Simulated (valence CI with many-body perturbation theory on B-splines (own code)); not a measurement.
Level structure of Fm18+

Computed by configuration interaction combined with many-body perturbation theory (CI+MBPT): four valence electrons over a frozen Dirac-Fock core [Xe] 4f14 5d10, a basis of 8 s, 8 p, 9 d, 9 f, 6 g, 3 h, 2 i functions for each j, with the one-electron correlation potential Σ1 (screened to all orders), the two-electron term Σ2, the three-electron term Σ3, Breit, model QED; selected single and double excitations, second order for the rest, scaled by the run's own slope (own B-spline code, finite nucleus).

No measured spectrum was set against this ion. As an estimate, terms of the open shell hold to a few per cent of their energy, and close levels can change places; configurations with another count of f electrons can be misplaced by thousands of cm⁻¹. Core correlation moves these levels by up to 16000 cm⁻¹, and in measured spectra 5 to 20 % of such shifts remained as error; rates that hang on mixing are uncertain with them.

Levels 46 to 75 of 75, with energies above the lowest level, (5f5/2^2 6s^2) J=4. "Leading %" is the weight of the configuration and term that name the level; weights of strongly mixed levels are sums over their largest components and can fall short. In the jj column 3d3/2^4 stands for four electrons in 3d with j = 3/2. Lifetimes count E1, E2, E3, M1 and M2 decay at the calculated energies, and are blank where another channel may lead or the interval is too uncertain; long ones can be off by a factor of two.

| No. | Configuration | Term | J | E (cm⁻¹) | Leading % | Lifetime | Second component | Leading jj |
| --- | --- | --- | --- | --- | --- | --- | --- | --- |
| 46 | 5f³6s | ⁵D° | 1 | 237250 | 46 | 22.5 ns | 19 % 5f³6s ³D° | 5f5/2^2 5f7/2 6s (92 %) |
| 47 | 5f²6s6p | ⁵G° | 2 | 239110 | 46 | 3.79 ns | 19 % 5f²6s6p ³F° | 5f5/2^2 6s 6p1/2 (69 %) |
| 48 | 5f²6s6p | ⁵I° | 5 | 240350 | 24 | 1.19 ns | 22 % 5f³6s ³I° | 5f5/2^2 5f7/2 6s (34 %) |
| 49 | 5f³6s | ¹K° | 7 | 241010 | 47 | 39.8 ns | 12 % 5f³6s ³L° | 5f5/2^2 5f7/2 6s (70 %) |
| 50 | 5f³6s | ³I° | 6 | 243000 | 53 | 641 ns | 23 % 5f³6s ³K° | 5f5/2 5f7/2^2 6s (74 %) |
| 51 | 5f³6s | ³H° | 5 | 243080 | 21 | 2.44 ns | 18 % 5f³6s ⁵G° | 5f5/2 5f7/2^2 6s (52 %) |
| 52 | 5f³6s | ³G° | 3 | 243450 | 50 | 10.4 ns | 19 % 5f³6s ⁵D° | 5f5/2^2 5f7/2 6s (83 %) |
| 53 | 5f³6s | ³D° | 1 | 243860 | 40 | 3.40 ns | 29 % 5f³6s ³P° | 5f5/2^2 5f7/2 6s (66 %) |
| 54 | 5f³6s | ³D° | 2 | 244060 | 26 | 11.2 ns | 15 % 5f³6s ³F° | 5f5/2 5f7/2^2 6s (45 %) |
| 55 | 5f³6s | ³H° | 5 | 245110 | 20 | 899 ps | 16 % 5f³6s ⁵G° | 5f5/2^2 6s 6p1/2 (38 %) |
| 56 | 5f³6s | ³G° | 4 | 245530 | 42 | 3.49 ns | 19 % 5f³6s ⁵F° | 5f5/2 5f7/2^2 6s (66 %) |
| 57 | 5f³6s | ³L° | 8 | 247140 | 40 | 4.03 ms | 27 % 5f³6s ⁵I° | 5f5/2^2 5f7/2 6s (50 %) |
| 58 | 5f³6s | ¹G° | 4 | 248290 | 28 | 11.4 ns | 25 % 5f³6s ³H° | 5f5/2^2 5f7/2 6s (53 %) |
| 59 | 5f²6s6p | ⁵H° | 3 | 249020 | 26 | 568 ps | 20 % 5f²6s6p ³G° | 5f5/2^2 6s 6p1/2 (54 %) |
| 60 | 5f³6s | ³D° | 3 | 250720 | 23 | 770 ps | 15 % 5f²6s6p ⁵H° | 5f5/2^2 6s 6p1/2 (45 %) |
| 61 | 5f³6s | ³H° | 6 | 250890 | 51 | 25.1 ns | 34 % 5f³6s ³I° | 5f5/2 5f7/2^2 6s (74 %) |
| 62 | 5f³6s | ¹D° | 2 | 252230 | 26 | 13.4 ns | 15 % 5f³6s ³P° | 5f5/2^2 5f7/2 6s (43 %) |
| 63 | 5f³6s | ³P° | 0 | 253200 | 52 | 31.6 ns | 30 % 5f³6s ⁵D° | 5f5/2 5f7/2^2 6s (81 %) |
| 64 | 5f³6s | ⁵D° | 4 | 253650 | 45 | 1.51 ns | 6 % 5f³6s ³F° | 5f5/2 5f7/2^2 6s (47 %) |
| 65 | 5f³6s | ⁵D° | 4 | 254020 | 13 | 510 ps | 12 % 5f²6s6p ⁵H° | 5f5/2^2 6s 6p1/2 (59 %) |
| 66 | 5f³6s | ³S° | 1 | 254570 | 32 | 3.18 ns | 17 % 5f³6s ³D° | 5f5/2 5f7/2^2 6s (76 %) |
| 67 | 5f²6s6p | ⁵G° | 3 | 255060 | 41 | 630 ps | 8 % 5f³6s ³D° | 5f5/2^2 6s 6p1/2 (42 %) |
| 68 | 5f³6s | ⁵G° | 6 | 255330 | 38 | 4.63 ns | 25 % 5f³6s ³H° | 5f5/2 5f7/2^2 6s (72 %) |
| 69 | 5f³6s | ¹H° | 5 | 255540 | 39 | 29.1 ns | 27 % 5f³6s ³H° | 5f5/2 5f7/2^2 6s (79 %) |
| 70 | 5f³6s | ³I° | 7 | 256040 | 51 | 17.3 μs | 42 % 5f³6s ³L° | 5f5/2 5f7/2^2 6s (84 %) |
| 71 | 5f³6s | ³G° | 4 | 256230 | 32 | 27.6 ns | 30 % 5f³6s ³H° | 5f5/2 5f7/2^2 6s (54 %) |
| 72 | 5f²6s6p | ⁵H° | 5 | 256630 | 17 | 1.72 ns | 14 % 5f²6s6p ⁵G° | 5f5/2 5f7/2 6s 6p1/2 (61 %) |
| 73 | 5f³6s | ³F° | 3 | 259220 | 57 | 12.4 ns | 20 % 5f³6s ³D° | 5f5/2 5f7/2^2 6s (91 %) |
| 74 | 5f²6s6p | ³D° | 2 | 259290 | 16 | 561 ps | 15 % 5f³6s ⁵D° | 5f5/2^2 6s 6p1/2 (48 %) |
| 75 | 5f²6s6p | ³G° | 4 | 260140 | 22 | 2.01 ns | 12 % 5f²6s6p ⁵G° | 5f5/2 5f7/2 6s 6p1/2 (82 %) |

Where two levels of one J and parity lie close, their mixing, g and order are uncertain.

Cost: the run behind this took 8.3 min on one thread of Intel Xeon at 2.3 GHz. The host was shared with other jobs, which can slow a run.
